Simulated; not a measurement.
Program: an electronic-structure code. Geometries: PBE0-D4/def2-TZVP. ΔE: electronic, gas phase. CCSD(T)/CBS adds triple-zeta CCSD(T) − MP2 to the extrapolated MP2 energy (def2 sets, frozen cores). DFT in def2-TZVPP. HSE06 is defined as in plane-wave codes. Elements past krypton have def2 core potentials. For Cd, Ge outer-core shells are correlated without core-valence functions, which leaves a few kJ/mol of doubt a bond. Scalar relativity is left out up to krypton. Each species was taken in one conformer, which may not be the lowest.

Consider the redistribution: `[NH2][Cd][F]` + `C[CH2][GeH2][Cl]` → `C[CH2][Cd][F]` + `[NH2][GeH2][Cl]`.

`[NH2][Cd][F]`:

```xyz
5

N    -0.026    0.182   -1.037
Cd    0.272   -0.342    0.868
F     0.687   -0.936    2.663
H    -0.952   -0.093   -1.347
H     0.019    1.189   -1.146
```

`C[CH2][GeH2][Cl]`:

Cartesian coordinates in Å:
```
C 0.566 0.334 1.281
C 0.096 0.768 -0.099
Ge -0.730 -0.675 -1.116
Cl 0.762 -2.228 -1.358
H -0.264 -0.023 1.895
H 1.037 1.164 1.815
H 1.297 -0.475 1.214
H -0.641 1.575 -0.032
H 0.927 1.148 -0.699
H -1.901 -1.331 -0.365
H -1.150 -0.259 -2.535
```

`C[CH2][Cd][F]`:

```xyz
9

C    -1.009   -0.052    0.638
C     0.485    0.156    0.428
Cd    1.136   -0.090   -1.549
F     1.747   -0.319   -3.387
H    -1.609    0.651    0.056
H    -1.328   -1.059    0.361
H    -1.277    0.093    1.691
H     0.787    1.162    0.729
H     1.067   -0.542    1.034
```

`[NH2][GeH2][Cl]`:

```xyz
7

N    -0.866    0.822   -0.070
Ge    0.619   -0.193    0.186
Cl    0.406   -2.212   -0.598
H    -1.692    0.500    0.415
H    -1.099    1.001   -1.037
H     0.851   -0.352    1.690
H     1.781    0.434   -0.587
```

Question: Is it downhill or uphill in electronic energy at CCSD(T)/CBS, and by how much? (An estimate is asked.)

Answer: The calculation gave: Downhill: ΔE = -15.7 kJ/mol.

Question: What do these levels give: BLYP-D4, r2SCANh-D4, HSE06-D4, revPBE, BHLYP, MP2/def2-QZVPP? (Estimate.)

Answer: the program gave: BLYP-D4 -22.0, r2SCANh-D4 -21.8, HSE06-D4 -21.0, revPBE -23.1, BHLYP -23.6, MP2/def2-QZVPP -21.1 kJ/mol.

Largest T1 diagnostic among the species: 0.016.

Leaving LDA and LC-ωPBE aside and taking each functional with its dispersion term where it has one, the values, not all of them listed here, spread over 5.5 kJ/mol, from B2PLYP to ωB97X-V. At CCSD(T), def2-SVP lies −9.4 kJ/mol from the extrapolated value and def2-TZVPP −4.3 kJ/mol.

Wall times of runs on species here (5 to 11 atoms): BLYP-D4/def2-TZVPP single point (4 runs), 0.85 to 1.9 s each; PBE0-D4/def2-TZVPP single point (4 runs), 1.1 to 2.9 s each; CCSD(T)/def2-SVP single point (4 runs), 3 to 6 s each; wB97X-V/def2-TZVPP single point (4 runs), 2.8 to 7.5 s each; PBE0-D4/def2-TZVP relaxation (4 runs), 5.5 to 19 s each; CCSD(T)/def2-TZVPP single point (4 runs), 39 s to 2.5 min each. They ran on 2 to 4 threads of AMD EPYC 9R45 (where recorded). Some hosts were shared, so the times are rough. The program was a development build.
